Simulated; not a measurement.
Neutral tennessine, 117 electrons, occupied as [Rn] 5f14 6d10 7s2 7p5 (a chosen configuration; the ground configuration is not known). Method: Dirac Kohn-Sham, HCTH/407, spin-unpolarised, spherical densities, point nucleus; open shells fill j = l - 1/2 first; computed with a radial shooting solver on a logarithmic mesh with Libxc functionals.

Unscreened Slater integrals over Kohn-Sham orbitals (cm^-1). Large and small components are both included.

\begin{tabular}{lr}
integral & value \\ \hline
F0(7p3/2,7p3/2) & 62135 \\
F2(7p3/2,7p3/2) & 32969 \\
F0(7p3/2,7p1/2) & 71863 \\
G2(7p3/2,7p1/2) & 29272 \\
F0(7p3/2,7s1/2) & 74733 \\
G1(7p3/2,7s1/2) & 27659 \\
F0(7p3/2,6d5/2) & 77836 \\
F2(7p3/2,6d5/2) & 24220 \\
G1(7p3/2,6d5/2) & 8649.7 \\
G3(7p3/2,6d5/2) & 7333.6 \\
F0(7p1/2,7p1/2) & 90306 \\
F0(7p1/2,7s1/2) & 97124 \\
G1(7p1/2,7s1/2) & 65133 \\
F0(7p1/2,6d5/2) & 105620 \\
G3(7p1/2,6d5/2) & 24622 \\
F0(7s1/2,7s1/2) & 106180 \\
F0(7s1/2,6d5/2) & 118670 \\
G2(7s1/2,6d5/2) & 42357 \\
F0(6d5/2,6d5/2) & 142110 \\
F2(6d5/2,6d5/2) & 76483 \\
F4(6d5/2,6d5/2) & 51913 \\
\end{tabular}

The calculation behind this took 0.25 s of wall time on one thread of Arm Neoverse V2. The host was shared with other jobs, which can slow a run.
